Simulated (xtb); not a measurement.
Si(F)(Me)2(NH2) (C2H8FNSi), SMILES C[Si](C)(N)F. All values are semi-empirical tight-binding results from xtb (GFN2-xTB unless named), good for trends rather than for accurate numbers. Coordinates come from a GFN2-xTB optimisation. This is a generated structure with no PubChem entry under its InChIKey; it may be hypothetical. Other conformers were not sampled.

Optimised geometry:

```xyz
13

C     -1.2819     0.9241    -1.0466
Si    -0.0090    -0.0177     0.0056
C      1.7712     0.2959    -0.5527
N     -0.2421    -1.7113     0.2032
F     -0.1988     0.5365     1.5189
H     -1.2721     0.5975    -2.0823
H     -2.2885     0.7734    -0.6654
H     -1.0912     1.9932    -1.0405
H      2.4751    -0.1844     0.1192
H      1.9530    -0.0880    -1.5513
H      1.9972     1.3577    -0.5641
H     -0.0955    -2.3374    -0.5690
H     -1.0033    -2.0331     0.7789
```

Computed properties:
- orbital gap: 6.70 eV
- dipole moment: 2.76 D
- zero-point energy: 63.7 kcal/mol
- G − E(el) at 298.15 K (modified RRHO): 43.2 kcal/mol
- static polarisability (D4 model): 67.8 bohr³
- solvation energy, GFN2-xTB/ALPB(water): -3.7 kcal/mol
- solvation energy, GFN2-xTB/ALPB(octanol): -5.2 kcal/mol

Computed atomic charges and the Wiberg bond orders between heavy atoms:
charges (e) C1 -0.21, Si2 0.58, C3 -0.20, N4 -0.40, F5 -0.29, H6 0.03, H7 0.03, H8 0.04, H9 0.04, H10 0.03, H11 0.03, H12 0.16, H13 0.16. Bond orders C1–Si2 0.88, Si2–C3 0.88, Si2–N4 1.14, Si2–F5 1.04.
